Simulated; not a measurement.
`[BH2][AlH][CH2][SiH3]` + `O[SiH3]` → `[BH2][AlH][O][SiH3]` + `C[SiH3]`  (ligand exchange at the Al–C bond)

Program: an electronic-structure code. Geometries: PBE0-D4/def2-TZVP. ΔE: electronic, gas phase. CCSD(T)/CBS is the MP2 limit (def2-TZVPP, def2-QZVPP) plus CCSD(T) − MP2 in def2-TZVPP, frozen cores. This one scheme is used for every species. Functionals use def2-TZVPP. One conformer a species, not always the lowest.

(1) Is it downhill or uphill in electronic energy at CCSD(T)/CBS, and by how much? (An estimate is asked.)

(2) What do these levels give: PBE0-D4, r2SCANh-D4, BHLYP-D4, PBE, revPBE, HF/def2-TZVPP? (Estimate.)

Largest T1 diagnostic among the species: 0.012.

Results:

(1) The program gave: Downhill: ΔE = -152.9 kJ/mol.

(2) The calculation gave: PBE0-D4 -144.2, r2SCANh-D4 -152.4, BHLYP-D4 -164.7, PBE -141.0, revPBE -141.5, HF/def2-TZVPP -175.6 kJ/mol.

Leaving LDA and LC-ωPBE aside and taking each functional with its dispersion term where it has one, the values, not all of them listed here, spread over 25.5 kJ/mol, from BHLYP-D4 to revPBE-D4. At CCSD(T), def2-SVP lies −9.7 kJ/mol from the extrapolated value and def2-TZVPP −1.2 kJ/mol. From PBE to PBE0 (25 % exact exchange), in def2-TZVPP and without D4, ΔE moves by −4.6 kJ/mol.

Wall-clock times of runs on species here (6 to 12 atoms): CCSD(T)/def2-SVP single point (4 runs), 0.35 to 3.8 s each; PBE0-D4/def2-TZVP vibrational analysis (4 runs), 18 s to 3.5 min each. They ran on 2 to 4 threads of Arm Neoverse V2 (where recorded). Some hosts were shared, so the times are rough. The program was a development build.
